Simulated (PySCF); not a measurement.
Static response to an electric field

Species: C3H7NO2Si2.
Structure used (GFN2-xTB), in Å, numbered top down from 1:
```xyz
15
C3H7NO2Si2 angstrom
N     -1.4857   -2.5147    1.2497
C     -1.0001   -1.5638    0.8374
C     -0.4097   -0.3718    0.3042
Si    -1.6879    0.4107   -0.9609
C     -0.1481    0.6237    1.3547
O      0.8476    1.3009    1.3798
O      0.6691   -0.6287   -0.5324
Si     2.1815    0.0150   -0.4675
H     -1.8404   -0.6258   -1.9717
H     -2.9267    0.7017   -0.2384
H     -1.0223    1.6112   -1.4485
H     -0.9544    0.7275    2.0994
H      2.6955   -0.8430   -1.5347
H      2.2021    1.4148   -0.8797
H      2.8749   -0.2497    0.7866
```

Level: PBE0/def2-SVPD (PySCF), static field, nuclei fixed, core orbitals frozen in the response. The polarisability tensor in these axes (au):

```
x   104.98   7.28  -1.50
y     7.28  94.71  -4.44
z    -1.50  -4.44  90.81
```

Task: What are the eigenvalues, a third of the trace, and Δα (Δα² = ½Σ(αi − αj)² over the three pairs)?

Result: Principal values 87.34, 93.77 and 109.38 au; mean 96.83 au = 14.35 Å³ = 15.97 × 10⁻⁴⁰ C²·m²/J; Δα = 19.63 au (20 % of the mean).

Task: What is the dipole moment, and where does it point?

Result: (-1.36, 2.69, -1.09) D, 3.20 D in size, pointing from the negative to the positive side. Measured along this direction, the outermost atoms are N1 at the negative end and H11 at the positive end.

Task: Estimate the molar refractivity from the static electronic polarisability.

Result: Lorentz–Lorenz: R = (4π/3)N_A α = 2.5225 cm³/(mol·Å³) × 14.35 Å³ = 36.2 cm³/mol, in the limit of long wavelengths.

Task: Traceless (Buckingham) quadrupole moment about the centre of nuclear charge: eigenvalues?

Result: -16.47, 4.67, 11.79 D·Å. The values depend on the origin, since the dipole doesn't vanish. The electronic extent ⟨r²⟩ about the same centre is 1336 bohr², a root-mean-square distance of 2.22 Å for the 76 electrons.

Task: What depolarisation ratio follows for Rayleigh scattering of linearly polarised light, taking the static tensor?

Result: ρ = 3Δα²/(45ᾱ² + 4Δα²) = 1156.5/(421937 + 1542.0) = 0.00273.

Isolated species at its GFN2-xTB geometry (one conformer only).

These values come from a run that also computed excited states. On an Arm Neoverse N1 with one thread, shared host with 64 logical CPUs at a one-minute load of 60, this took 99 s wall (grids of density and orbitals included) and 1.0 GiB of memory at its peak.
